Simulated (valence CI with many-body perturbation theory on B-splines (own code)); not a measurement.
Questions on Md⁵¹⁺

Computed by valence CI with perturbative core correlation (CI+MBPT): four valence electrons over a frozen Dirac-Fock core [Kr] 4d10, a basis of 7 s, 7 p, 7 d, 7 f, 4 g, 2 h functions for each j, with the one-electron correlation potential Σ1 (screened to all orders), the two-electron term Σ2, the three-electron term Σ3, Breit, model QED; selected single and double excitations, second order for the rest, scaled by the run's own slope (own B-spline code, finite nucleus).

The last digits are not significant, and no measured levels were compared; by estimate large intervals hold to a few tenths of a per cent, small ones and those within an open d or f shell to about a per cent. The list stops below the first excitations out of the core.

Levels are named by their leading jj configuration (3d3/2^4 stands for four electrons in 3d with j = 3/2), which in mixed levels can hold well under half, so a name can repeat and another be missing.

Rates and lifetimes use the calculated energies. Strong lines usually hold to 10 to 20 %, long lifetimes can be off by a factor of two.

**Question.** What is the ground level?

**Answer.** (4f5/2^4) J=4, composition 39 % 4f⁴ ³H + 39 % 4f⁴ ⁵I + 9 % 4f⁴ ¹G, g = 0.774.

**Question.** What is the ionisation energy?

**Answer.** 2829.5 eV; NIST lists 2760 ± 140 eV (theoretical).

**Question.** How well does LS coupling describe the low levels?

**Answer.** Among the lowest 20 levels the leading LS term, summed over configurations, holds 41 % on average. For single configurations the figures are 41 % in LS and 94 % in jj coupling. Terms mix most in the J = 4 level at 336140 cm⁻¹, where the leading one holds 23 %.

**Question.** Name the longest-lived excited levels whose lifetime is computed, and their main decay.

**Answer.** (4f5/2^4) J=2 at 51208 cm⁻¹ lives 26.5 s, mostly by E2 to (4f5/2^4) J=4; (4f5/2^3 4f7/2) J=8 at 224010 cm⁻¹ lives 755 ms, mostly by M1 to (4f5/2^3 4f7/2) J=7; (4f5/2^4) J=0 at 160930 cm⁻¹ lives 131 ms, mostly by E2 to (4f5/2^4) J=2.

Run time: the run behind this took 2.2 min of wall time on one thread of Intel Xeon at 2.3 GHz. The host was shared with other jobs.
